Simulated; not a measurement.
Total energies of CH$_{7}$BO$_{2}$Si, SMILES `CB(O)[SiH2]O`.

| atom | x (Å) | y (Å) | z (Å) |
| --- | --- | --- | --- |
| C1 | -0.7804 | -0.0810 | 1.8556 |
| B2 | -0.5983 | -0.0829 | 0.3047 |
| O3 | -1.6832 | -0.2545 | -0.4902 |
| Si4 | 1.1431 | 0.1526 | -0.7219 |
| O5 | 0.5775 | 0.0451 | -2.2897 |
| H6 | -0.4319 | 0.8672 | 2.2805 |
| H7 | -1.8174 | -0.2387 | 2.1608 |
| H8 | -0.1574 | -0.8545 | 2.3186 |
| H9 | -1.4539 | -0.2368 | -1.4285 |
| H10 | 2.1741 | -0.8992 | -0.4669 |
| H11 | 1.8332 | 1.4606 | -0.5055 |
| H12 | 1.1944 | 0.1221 | -3.0176 |

The species carries charge 0 and has multiplicity 1. The structure was optimised at the PBE0-D4/def2-TZVP level. It is one conformer, not always the lowest. Basis def2-TZVPP, the Gaussian-basis code of the program.

RPA on PBE orbitals: Hartree–Fock energy of these orbitals -505.43072 Eh, correlation -1.45119 Eh (frozen core).

| functional | kind | energy without D4 (Eh) | D4 term (kJ/mol) |
| --- | --- | --- | --- |
| PBE | GGA | -506.89110 | -21.6 |
| revPBE | GGA | -507.17134 | -66.6 |
| BLYP | GGA | -507.23708 | -47.4 |
| r2SCAN | meta-GGA | -507.16325 | -5.4 |
| B97M-V | meta-GGA with VV10 | -507.20021 | – |
| B3LYP | global hybrid, 20 % | -507.34043 | -34.6 |
| r2SCANh | meta-GGA hybrid, 10 % | -507.15082 | -5.7 |
| HSE06 (plane-wave form) | screened hybrid | -506.91800 | -16.9 |
| CAM-B3LYP | range-separated hybrid | -507.22732 | -18.4 |
| LC-ωPBE | long-range corrected hybrid | -507.08544 | – |
| ωB97X-V | range-separated hybrid GGA with VV10 | -507.19344 | – |
| ωB97M-V | range-separated hybrid meta-GGA with VV10 | -507.19878 | – |
| B2PLYP | double hybrid | -507.02450 | – |
| PBE-QIDH | double hybrid | -506.82347 | – |

Q: Give the same for LDA (SPW92), PBE0, r2SCAN0, BHLYP. (An estimate is asked.)

A: Computed: 
```
 functional                                kind  energy without D4 (Eh)  D4 term (kJ/mol)
LDA (SPW92)                                 LDA              -504.38395                 –
       PBE0  global hybrid, 25 % exact exchange              -506.93597             -18.2
    r2SCAN0               meta-GGA hybrid, 25 %              -507.13333              -6.3
      BHLYP                 global hybrid, 50 %              -507.19717             -25.9
```

B3LYP takes the VWN-RPA correlation (the form of Gaussian; ORCA's B3LYP/G). HSE06 is the plane-wave form, built on full-range PBE exchange. The double hybrids freeze the cores in their second-order part.

LC-ωPBE has ω = 0.4 bohr⁻¹.

Wall times of runs on this molecule (12 atoms): LC-wPBE/def2-TZVPP single point, 2.7 s; PBE0-D4/def2-TZVPP single point, 3 s; wB97X-V/def2-TZVPP single point, 8.5 s; wB97M-V/def2-TZVPP single point, 12 s; PBE0-D4/def2-TZVP relaxation, 32 s; PBE0-D4/def2-TZVP vibrational analysis, 2.8 min. They ran on 4 threads of Arm Neoverse V1. The hosts were shared with other jobs. The program was a development build.
